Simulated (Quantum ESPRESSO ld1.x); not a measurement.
Results of a calculation; reference values are marked as such.
Tl2+, configuration [Xe] 4f14 5d9 6s2 (not the ground configuration).

Level of theory: scalar-relativistic Kohn-Sham, PBE, spin-unpolarised, spherical densities, point nucleus (ld1.x of Quantum ESPRESSO 7.5).

Energy parts (eV):
part                      energy
total                  -550885.8
kinetic                 620720.4
electron-nucleus      -1372386.4
Hartree                 211054.8
exchange-correlation    -10274.6

Orbitals (lengths in bohr, moments of r in powers of bohr; <r^-3> diverges for s and p1/2):
orbital  occ.  eigenvalue (eV)  <r^-3>
1s          2         -85661.1       -
2s          2         -15270.0       -
2p          6         -13133.9   28150
3s          2         -3661.81       -
3p          6         -3047.16    6501
3d         10         -2411.20   795.2
4s          2         -834.593       -
4p          6         -633.163    1587
4d         10         -397.287   171.0
5s          2         -152.952       -
4f         14         -136.270   34.17
5p          6         -97.7897   288.2
5d          9         -36.1676   19.51
6s          2         -26.8029       -

The highest occupied level is 6s at -26.803 eV. Summed over all electrons, <r^2> = 46.27 bohr^2, which gives a Langevin (diamagnetic) susceptibility term of -36.6 x 10^-6 cm^3/mol.

The calculation behind this needed 0.77 s (wall time) on one thread (processor not recorded).
